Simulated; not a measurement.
## CH2FOSi−: where a starting geometry ends

The starting geometry of this gas-phase singlet was optimised with GFN2-xTB.

```json
{"atom": "C", "x (Å)": "0.1115", "y (Å)": "0.4806", "z (Å)": "0.3790"}
{"atom": "F", "x (Å)": "-0.3738", "y (Å)": "1.4510", "z (Å)": "1.3133"}
{"atom": "O", "x (Å)": "-0.7274", "y (Å)": "-2.1806", "z (Å)": "1.6834"}
{"atom": "Si", "x (Å)": "-0.2611", "y (Å)": "-1.2522", "z (Å)": "0.5601"}
{"atom": "H", "x (Å)": "0.2995", "y (Å)": "-1.9142", "z (Å)": "-0.6637"}
{"atom": "H", "x (Å)": "0.1639", "y (Å)": "0.9755", "z (Å)": "-0.5908"}
```

Task: Predict what it relaxes into with B3LYP-D3(BJ)/def2-SVPD.

Result: It keeps its bonds, and is `[O-]/[SiH]=C\F`.

The energy falls by 0.15 eV over 7 steps:

```json
{"step": "1", "E − E(last) (eV)": "0.145"}
{"step": "2", "E − E(last) (eV)": "0.053"}
{"step": "3", "E − E(last) (eV)": "0.015"}
{"step": "4", "E − E(last) (eV)": "0.002"}
{"step": "5", "E − E(last) (eV)": "0.000"}
{"step": "6", "E − E(last) (eV)": "0.000"}
{"step": "7", "E − E(last) (eV)": "0.000"}
```

Final geometry (Å):

```xyz
6

C    -0.0639    0.4758    0.3671
F    -0.3742    1.4842    1.2934
O    -0.6958   -2.2179    1.7303
Si   -0.2181   -1.2491    0.5822
H     0.2542   -1.8372   -0.7230
H     0.3104    0.9042   -0.5688
```

Frequencies at the end are all real (lowest 172 cm⁻¹). Run with an electronic-structure code, 13 s on 2 threads of Arm Neoverse V1, on a shared host.
